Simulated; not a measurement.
Values are calculated unless marked as measured or tabulated.
The lithium ion Li+, 2 electrons, occupied as [He]. Code: a radial shooting solver on a logarithmic mesh with Libxc functionals. Model: non-relativistic Kohn-Sham, PBE, spin-unpolarised, spherical densities, point nucleus.

X-ray form factor f0, the Fourier transform of the density (f0(0) = 2):

sin(theta)/lambda (1/angstrom),f0 (electrons)
0.05,1.983
0.1,1.934
0.15,1.857
0.2,1.756
0.25,1.640
0.3,1.514
0.4,1.255
0.5,1.015
0.6,0.808
0.8,0.505
1,0.317
1.25,0.183
1.5,0.110
2,0.045

Time and hardware: the run behind this took 0.03 s of wall time on one thread (processor not recorded).
